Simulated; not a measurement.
Cost and result for the atomization energy of `NC(N)(N)[SiH3]` (14 atoms, 13 bonds).

Cartesian coordinates in Å:
```
N 0.5108 -0.9816 -1.2134
C 0.3194 -0.1752 -0.0314
N 1.4140 0.7851 -0.0223
N 0.4475 -0.9602 1.1997
Si -1.3788 0.7096 -0.1612
H 1.3790 -1.5004 -1.0983
H -0.2343 -1.6599 -1.3118
H 1.4923 1.2028 -0.9410
H 1.2648 1.5262 0.6523
H 0.6975 -0.3750 1.9874
H -0.4167 -1.4371 1.4297
H -1.4764 1.5666 -1.3731
H -1.5136 1.5703 1.0486
H -2.5055 -0.2711 -0.1653
```

Total charge 0; spin multiplicity 1. Geometry: relaxed with PBE0-D4/def2-TZVP. It is one conformer, not always the lowest. Program: an electronic-structure code. All runs use 4 threads of an Intel Xeon Platinum 8259CL on a shared host. Times are those of one run each, without the atoms' runs, and a repeat can differ threefold. Electronic energies, without spin–orbit coupling; frozen cores. CCSD(T)/CBS adds CCSD(T) − MP2 in def2-TZVPP to the MP2 limit, and its time is that of the two runs behind it. T1 = 0.011. B3LYP takes the VWN-RPA correlation (the form of Gaussian; ORCA's B3LYP/G).

CCSD(T)/CBS is a level of theory with its own doubt, some kJ/mol a heavy atom from the limit and from the frozen cores, so smaller differences don't rank the functionals.

```
                             level  functions  wall time  atomization (kJ/mol)  difference from CCSD(T)/CBS  per bond
   PBE-D4/def2-TZVPP (with forces)        292      3.4 s                4825.3                         99.0       7.6
                PBE0-D4/def2-TZVPP        292      5.5 s                4720.8                         -5.5      -0.4
r2SCAN-D4/def2-TZVPP (with forces)        292      6.5 s                4695.4                        -30.9      -2.4
 B3LYP-D4/def2-TZVPP (with forces)        292        7 s                4750.7                         24.4       1.9
                 B2PLYP/def2-TZVPP        292      7.5 s                4669.3                        -57.0      -4.4
                ωB97X-V/def2-TZVPP        292       10 s                4758.3                         32.0       2.5
  ωB97M-V/def2-TZVPP (with forces)        292       14 s                4752.1                         25.8       2.0
                    MP2/def2-QZVPP        568       39 s                4695.7                        -30.6      -2.4
                CCSD(T)/def2-TZVPP        292    3.3 min                4571.4                       -154.9     -11.9
                 CCSD(T)/CBS(def2)          –      4 min                4726.3                          0.0       0.0
```

From PBE to PBE0 (25 % exact exchange), in def2-TZVPP and without D4, the atomization energy moves by −99.7 kJ/mol: exact exchange takes away binding that semilocal exchange gives to molecules. The D4 term adds +47.5 kJ/mol with B3LYP and +24.9 kJ/mol with PBE0; it sums over pairs of atoms, weighted by their polarisabilities, and B3LYP, whose exchange is more repulsive, gets the larger term. In def2-TZVPP, CCSD(T) changes the Hartree–Fock value by +1396.4 kJ/mol (the triples alone add +74.3 kJ/mol) and MP2 changes it by +1428.4 kJ/mol; breaking electron pairs costs correlation energy, which Hartree–Fock lacks.
